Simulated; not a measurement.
Results of a calculation; reference values are marked as such.
Q: Level of theory: scalar-relativistic Kohn-Sham, LDA (Slater exchange, VWN5 correlation), spin-polarised, spherical densities, finite nucleus; open shells are filled with parallel spins first (spin-orbit coupling, left out, can overturn this in heavy ions); Fermi nuclear charge, rms radius of each element as measured or else 0.836 A^(1/3) + 0.57 fm (a radial shooting solver on a logarithmic mesh with Libxc functionals). Response by self-consistent Sternheimer equations with the Hartree and adiabatic LDA kernel, the relativistic mass of each level held fixed and spin-orbit coupling left out. For heavy and open-shell atoms this level of theory can miss by tens of per cent. Rank Li2+, Te3+, W2+, S3+, Kr, Es2+, Dy+, Th, No2+ (NIST ground configurations) by static dipole polarisability, largest first.

A: Th 142.9, Dy+ 63.07, Kr 18.06, W2+ 13.62, Es2+ 10.53, Te3+ 10.15, No2+ 8.687, S3+ 5.228, Li2+ 0.06139 bohr^3.

Cost: 9 timed runs behind this took 0.09 to 2.7 s of wall time each (median 1.9 s), on one thread (processor not recorded).
